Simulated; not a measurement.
Computed with an electronic-structure code on PBE0-D4/def2-TZVP structures; ΔE is electronic, products minus reactants. CCSD(T)/CBS adds triple-zeta CCSD(T) − MP2 to the extrapolated MP2 energy (def2 sets, frozen cores). This one scheme is used for every species. Functionals use def2-TZVPP. B3LYP here is the variant with VWN-RPA as its local correlation; programs differ in this. For Ga outer-core shells are correlated without core-valence functions, which leaves a few kJ/mol of doubt a bond. Scalar relativity is left out up to krypton. Each species was taken in one conformer, which may not be the lowest.

Reaction (formal exchange of groups at a Ga–O bond): `[NH2][GaH][O][SiH2]O` + `CF` → `[NH2][GaH][CH2]F` + `O[SiH2]O`

Question: Is it downhill or uphill in electronic energy at CCSD(T)/CBS, and by how much? (An estimate is asked.)

Answer: The calculation gave: Uphill: ΔE = +112.3 kJ/mol.

Question: What do these levels give: B3LYP-D4, ωB97X-V, ωB97M-V, B2PLYP, B3LYP, HF/def2-TZVPP, MP2/def2-TZVPP, CCSD(T)/def2-TZVPP, SCS-MP2/def2-QZVPP, HF/CBS(def2), MP2/CBS(def2), CCSD/CBS(def2)? (Best estimate.)

Answer: Computed: B3LYP-D4 114.4, ωB97X-V 112.8, ωB97M-V 109.4, B2PLYP 114.4, B3LYP 107.0, HF/def2-TZVPP 128.3, MP2/def2-TZVPP 120.2, CCSD(T)/def2-TZVPP 117.2, SCS-MP2/def2-QZVPP 119.9, HF/CBS(def2) 129.5, MP2/CBS(def2) 115.3, CCSD/CBS(def2) 112.6 kJ/mol.

Largest T1 diagnostic among the species: 0.014.

In def2-TZVPP, CCSD(T) changes the Hartree–Fock value by −11.1 kJ/mol (the triples alone add −0.3 kJ/mol) and MP2 changes it by −8.1 kJ/mol. From PBE to PBE0 (25 % exact exchange), in def2-TZVPP and without D4, ΔE moves by +6.5 kJ/mol.

Wall-clock times of runs on species here (5 to 11 atoms): PBE0-D4/def2-TZVPP single point (4 runs), 0.55 to 3.8 s each; wB97X-V/def2-TZVPP single point (4 runs), 1.8 to 9.5 s each; PBE0-D4/def2-TZVP relaxation (4 runs), 4.2 to 39 s each; CCSD(T)/def2-TZVPP single point (4 runs), 1.5 s to 5.2 min each. They ran on 2 to 4 threads of Arm Neoverse V1 or Arm Neoverse V2 (where recorded). Some hosts were shared, and the program was a development build.
